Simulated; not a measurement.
Results of a calculation; reference values are marked as such.
All-electron atom: Tm+ in [Xe] 4f13 6s1. Level of theory: scalar-relativistic Kohn-Sham, r2SCAN, spin-polarised, spherical densities, finite nucleus; open shells are filled with parallel spins first (spin-orbit coupling, left out, can overturn this in heavy ions); meta-GGA in the generalised Kohn-Sham scheme; Fermi nuclear charge, rms radius 5.2256 fm (a radial shooting solver on a logarithmic mesh with Libxc functionals).

Normalised radial functions P(r) = r R(r), r in bohr:

```
   r/bohr * 4f down, o 6s down (the largest magnitude, 1.13, reaches the edge; | marks zero, & curves that meet)
0.0009955                             &
 0.001349                             &
 0.001843                             *o
 0.002518                             *o
 0.003413                             *o
 0.004662                             *o
 0.006319                             *o
 0.008632                             *o
  0.01179                             *o
  0.01598                             *o
  0.02183                             &
  0.02983                            o*
  0.04043                            o*
  0.05523                           o *
  0.07545                            o|*
   0.1023                             o  *
   0.1397                             | o   *
   0.1893                             | o        *
   0.2587                             o                 *
   0.3534                         o   |                       *
   0.4789                          o  |                          *
   0.6542                             | o                      *
   0.8938                             |     o             *
    1.211                             |   o         *
    1.655                          o  |       *
    2.261                   o         |   *
    3.064               o             | *
    4.186                 o           |*
    5.673                      o      *
     7.75                          o  *
    10.59                            o*
```

4f down: eigenvalue -8.999 eV, 0 radial nodes, <r> = 0.807 bohr, 90 % of the charge inside 1.42 bohr. 6s down (empty): eigenvalue -7.957 eV, 5 radial nodes at r = 0.0241, 0.0956, 0.248, 0.577, 1.48 bohr, <r> = 3.77 bohr, 90 % of the charge inside 5.60 bohr.

The calculation behind this took 0.34 s (wall time) on one thread (processor not recorded).
